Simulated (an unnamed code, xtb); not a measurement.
Final energies of CH9NSi2 (drawn as N[SiH2]C[SiH3]), multiplicity 1 in kcal/mol relative to the start "torsions set: N1-Si2-C3-Si4 = 60 deg, H5-N1-Si2-C3 = 120 deg, Si2-C3-Si4-H11 = 0 deg", each level at its own relaxed geometry (xtb for GFN2-xTB, else the unnamed code in def2-TZVP; the unnamed code runs restricted). A star marks a level that ends at another structure (bonds, symmetry or shape) than PBE0. An optimiser finds the nearest stationary point, so a lower structure may exist.

The structure taken as zero, at PBE0/def2-TZVP:

```xyz
13

N      1.8307    -0.8741    -0.1122
Si     0.3763    -0.7752    -1.0273
C     -1.0396    -0.3271     0.1069
Si    -0.8896     1.3378     0.9447
H      2.6116    -1.3904    -0.4840
H      2.1501    -0.0811     0.4216
H      0.3900     0.2257    -2.1390
H      0.1855    -2.1162    -1.6442
H     -1.9656    -0.3281    -0.4797
H     -1.1339    -1.1045     0.8722
H     -0.8959     2.4300    -0.0658
H     -2.0067     1.5742     1.8989
H      0.3871     1.4291     1.7079
```
Charge 0, spin multiplicity 1.

```json
[
 {"start": "torsions set: N1-Si2-C3-Si4 = 60 deg, H5-N1-Si2-C3 = 120 deg, Si2-C3-Si4-H11 = 0 deg", "ends at PBE0 as": "same bonds (C1)", "GFN2-xTB": "0.0", "PBE": "0.0", "PBE0": "0.0"},
 {"start": "flat 2D drawing with 0.05 A of noise", "ends at PBE0 as": "same bonds (C1); against the zero: another conformation, N–Si–C–Si torsions 47° against 62°", "GFN2-xTB": "1.5*", "PBE": "0.3", "PBE0": "0.3"},
 {"start": "torsions set: N1-Si2-C3-Si4 = 0 deg, H5-N1-Si2-C3 = -120 deg, Si2-C3-Si4-H11 = 60 deg", "ends at PBE0 as": "same bonds (C1); against the zero: another conformation, C–Si–N–H torsions 70/78° against 58/160°", "GFN2-xTB": "0.0*", "PBE": "0.2", "PBE0": "0.3"}
]
```

* flat 2D drawing with 0.05 A of noise, GFN2-xTB: same bonds (Cs); against PBE0: sorted bond angles differing by up to 10°; N–Si–C–Si torsions 180° against 47°.
* torsions set: N1-Si2-C3-Si4 = 0 deg, H5-N1-Si2-C3 = -120 deg, Si2-C3-Si4-H11 = 60 deg, GFN2-xTB: same bonds (C1); against PBE0: sorted bond angles differing by up to 10°; C–Si–N–H torsions 46/176° against 70/78°.
